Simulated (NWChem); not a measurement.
```json
[
 {"": "A", "SMILES": "C1(=CCO1)[SiH3]", "formula": "C3H6OSi", "geometry optimised at": "B3LYP/6-31G* (spherical d)"},
 {"": "B", "SMILES": "[S]=[Cd]", "formula": "CdS", "geometry optimised at": "PBE-D3(BJ)/def2-SVP"},
 {"": "C", "SMILES": "C(C)#C[SiH2]O", "formula": "C3H6OSi", "geometry optimised at": "B3LYP/6-31G* (spherical d)"},
 {"": "D", "SMILES": "FC1(CC1)F", "formula": "C3H4F2", "geometry optimised at": "PBE0/def2-SVP"}
]
```

Question: Rank by dipole moment, lowest first, as NWChem gives it at r2SCAN/def2-SVP; def2 core potentials past Kr. Flexible species stand in one conformer each, which need not be the lowest.

Answer: A (1.49 D), D (1.93 D), C (2.81 D), B (5.48 D)
